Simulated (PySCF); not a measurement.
**Bond curve of FmH**

Set-up: PySCF, spin-free X2C with a Gaussian nucleus, basis sets Fm cc-pVDZ-X2C, H cc-pVDZ-DK. Energies in eV from Fm (5f12 7s2) + H in their ground configurations at the same level. All curves are PBE0. state 1: quartet, about 12.0 electrons in the 5f shell (Mulliken), real f orbitals that mix terms; state 2: Ms = 0.5 determinant of mixed spin, about 12.0 electrons in the 5f shell (Mulliken), real f orbitals that mix terms, a second solution, started from another occupation; state 3: quartet, about 11.0 electrons in the 5f shell (Mulliken), real f orbitals that mix terms, a second solution, started from another occupation.

| R (Å) | state 1 | state 2 | state 3 |
| --- | --- | --- | --- |
| 1.786 | -0.974 | -0.986 | 1.3083 |
| 1.869 | -1.144 | -1.136 | 1.1768 |
| 1.952 | -1.241 | -1.215 | 1.1244 |
| 2.015 | -1.277 | -1.245 | 1.1252 |
| 2.077 | -1.288 | -1.250 | 1.1530 |
| 2.139 | -1.278 | -1.237 | 1.2024 |
| 2.222 | -1.239 | -1.195 | 1.2947 |
| 2.326 | -1.161 | -1.115 | 1.4406 |
| 2.451 | -1.040 | -0.993 | 1.6449 |

Task: Put a parabola through the three lowest points of the state 1 curve and estimate Re, k and ωe (reduced mass 1.004 u; 1 eV/Å² = 0.16022 mdyn/Å; ωe = 1302.8·√(k/μ) cm⁻¹).

Result: Through R = 2.015, 2.077, 2.139 Å the second-order coefficient is 2.73 eV/Å², so Re ≈ 2.078 Å, k ≈ 0.875 mdyn/Å and ωe ≈ 1216 cm⁻¹. A polynomial fit of higher order to the unrounded PBE0 energies gives Re = 2.076 Å, k = 0.856 mdyn/Å, ωe = 1203 cm⁻¹; anharmonicity and rounding make the difference.

The higher-order fit for each curve: state 1: Re = 2.076 Å, ωe = 1203 cm⁻¹, De = 1.29 eV; state 3: Re = 1.981 Å, ωe = 1452 cm⁻¹, minimum 1.12 eV above the ground-state fragments. State 2 gave no clean fit.

These are scalar-relativistic numbers at best; spin–orbit coupling would shift them, the dissociation energy most. Counting both spins, an empty level lies below a filled one in some of these solutions, because spin and occupation are held. With d or f electrons several states lie close, and the lowest PBE0 determinant need not be the measured ground state.
